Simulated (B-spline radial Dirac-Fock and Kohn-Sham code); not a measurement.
Calculated with a B-spline atomic structure program, using Dirac-Fock energy differences between relaxed states, corrected for Breit and QED terms. Free atoms and ions in their tabulated ground configurations, energies from the vacuum level.

Q: Order these levels by binding energy, lowest first.
A. Tm⁴⁺ 4f
B. Ac⁵⁺ 6p
C. Nb⁴⁺ 4d
D. At⁶⁺ 6s
E. Tm²⁺ 5p3/2
F. Pb²⁺ 5d5/2

A: F (43.09 eV), E (44.62 eV), C (49.37 eV), A (64.32 eV), B (69.65 eV), D (85.08 eV).

Q: Order these levels by binding energy, lowest first.
A. Md²⁺ 6p3/2
B. Tb⁺ 5p1/2
C. Mo⁴⁺ 4p3/2
D. Nb³⁺ 4p3/2
E. Ce⁵⁺ 5p
F. Te²⁺ 5s

A: F (36.57 eV), B (38.69 eV), A (41.50 eV), D (71.46 eV), E (79.05 eV), C (92.19 eV).

Q: Order these levels by binding energy, lowest first.
A. Bh²⁺ 6p3/2
B. Ce²⁺ 5s
C. Pa⁵⁺ 6p3/2
D. Ru³⁺ 4s
E. Br⁵⁺ 4s
F. Db 6s

A: B (58.37 eV), A (63.75 eV), C (72.53 eV), E (85.29 eV), F (93.43 eV), D (126.3 eV).
